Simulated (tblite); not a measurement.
C₆H₄FNO.
Numbering: `[CH3:1]/[C:2](=[CH:3]\[C:4]#[N:5])[C:6]([F:7])=[C:8]=[O:9]` (hydrogens: H10, H11, H12 on C1; H13 on C3)

The geometry is computed with GFN2-xTB (gas phase).

Task: What internal coordinates does the optimisation give?

Result: 
```
                  bond  length (pm)   order
                 C1–C2        149.7  single
                 C2=C3        134.7  double
                 C3–C4        140.2  single
                 C4≡N5        114.8  triple
                 C2–C6        145.0  single
                 C6–F7        136.3  single
                 C6=C8        131.7  double
                 C8=O9        115.8  double
C1–H10, C1–H11, C1–H12        108.9  single
                C3–H13        108.2  single
```

Bonds in one row agree within 1 pm and their mean is given. Orders are formal, as drawn. A selection of angles:
```
     angle  degrees
 C2–C1–H10    110.6
 C2–C1–H11    110.2
H10–C1–H11    108.9
H10–C1–H12    107.9
  C1–C2–C3    123.4
  C1–C2–C6    116.6
  C3–C2–C6    120.0
  C2–C3–C4    122.8
 C2–C3–H13    121.5
 C4–C3–H13    115.7
  C3–C4–N5    178.9
  C2–C6–F7    118.2
  C2–C6–C8    123.0
  F7–C6–C8    118.8
  C6–C8–O9    176.2
```

Dihedral angles: C1–C2–C3–C4 0° (synperiplanar); C1–C2–C6–F7 180° (antiperiplanar).

The 5 C–C bonds span 1.317 Å (C6=C8, drawn double) to 1.497 Å (C1–C2, drawn single), a spread of 0.180 Å. The 9 heavy atoms lie in one plane (0.000 Å rms). Of the pairs four or more bonds apart, C4···H11 is among the closest relative to their van der Waals radii: 2.47 Å, 85 % of the sum of Bondi's values.

Point group: Cs (every atom within 0.08 Å of its image). Its GFN2-xTB frequencies are all real (lowest 59 cm⁻¹). The numbers are those of one conformer. 3 starts were optimised and ended at 0.00, 0.00 and 0.94 kcal/mol (GFN2-xTB); the lowest of these is shown.

Hardware: one thread of an Arm Neoverse V1, no GPU, shared host. Cost: 0.69 s of wall time. That covers the optimisation of the geometry.
